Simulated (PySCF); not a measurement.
Point-charge models of Cu(SMe2)(SH), `C[S](C)->[Cu][SH]` against its computed dipole.

Coordinates (PBE0-D3(BJ)/def2-SVP, Å) and charges (e) from the PBE0/pcSseg-1 (pcSseg-2 on Cu) density (PySCF):

| atom | x | y | z | Mulliken | IAO | Hirshfeld | ESP-fitted |
| --- | --- | --- | --- | --- | --- | --- | --- |
| Cu1 | -0.670 | -0.347 | -1.604 | +0.1133 | +0.4466 | +0.1321 | +0.2124 |
| S2 | -0.605 | -0.331 | 0.609 | -0.0568 | +0.1720 | +0.1060 | +0.0074 |
| C3 | -0.284 | 1.400 | 1.025 | -0.3600 | -0.5069 | -0.1053 | -0.4369 |
| C4 | 0.993 | -1.075 | 1.013 | -0.3594 | -0.5068 | -0.1051 | -0.4736 |
| H5 | 0.572 | 1.789 | 0.458 | +0.1664 | +0.1640 | +0.0565 | +0.1942 |
| H6 | -0.107 | 1.495 | 2.106 | +0.1614 | +0.1609 | +0.0552 | +0.1779 |
| H7 | -1.186 | 1.965 | 0.753 | +0.1776 | +0.1792 | +0.0636 | +0.1790 |
| H8 | 1.803 | -0.602 | 0.443 | +0.1666 | +0.1641 | +0.0566 | +0.1974 |
| H9 | 1.178 | -0.990 | 2.093 | +0.1614 | +0.1610 | +0.0553 | +0.1924 |
| H10 | 0.926 | -2.136 | 0.739 | +0.1776 | +0.1793 | +0.0637 | +0.1910 |
| S11 | -0.647 | -0.325 | -3.745 | -0.4606 | -0.6893 | -0.3907 | -0.5934 |
| H12 | -1.858 | -0.925 | -3.839 | +0.1125 | +0.0760 | +0.0119 | +0.1522 |

Problem. Form Σ q r in debye for every column and set it beside the full dipole.

Solution. The full density gives (1.21, 0.59, 7.58) D, 7.70 D in size; dipole vectors point from the negative to the positive end.

```csv
scheme,μx,μy,μz,size (D),share of the full size (%),angle to the full dipole (°)
Mulliken,1.52,0.75,6.90,7.10,92,4
IAO,0.28,0.11,8.34,8.35,108,8
Hirshfeld,0.87,0.41,6.89,6.95,90,2
ESP-fitted,1.19,0.58,7.71,7.82,102,0
```

Problem. Which set comes closest?

Solution. Length of the difference vector: ESP-fitted 0.13 D, Mulliken 0.76 D, Hirshfeld 0.79 D, IAO 1.29 D. Closest: ESP-fitted. 

Problem. What is left for the Hirshfeld atoms' own dipoles?

Solution. The shares of the density sum to the whole, so what Σ q r misses lies in dipoles about the nuclei. The atomic dipoles sum to (1.21, 0.59, 7.58) − (0.87, 0.41, 6.89) = (0.34, 0.18, 0.69) D, 0.79 D in size.

Problem. With the origin at the mean of the coordinates, (0.010, -0.007, 0.004) Å, which are the largest single terms, by size, of the Hirshfeld dipole along the direction of the full one?

Solution. S11 +7.17, Cu1 -1.09, H9 +0.58, H6 +0.57, C3 -0.54 D; all 12 atoms together +6.95 D. The single terms depend on the origin, their sum doesn't.

Problem. Give the size of the full dipole in other units.

Solution. 7.70 D = 3.029 au = 1.603 e·Å = 25.68 × 10⁻³⁰ C·m.

Geometry: PBE0-D3(BJ)/def2-SVP; no solvent, vibrations or thermal averaging.

Time and hardware: the PBE0/pcSseg-1 Cu:pcSseg-2 NMR shielding run behind this (12 atoms in its input) took 33 s on one thread of Arm Neoverse V2, with a peak memory of 1.1 GiB. The host was shared, so the time is rough.
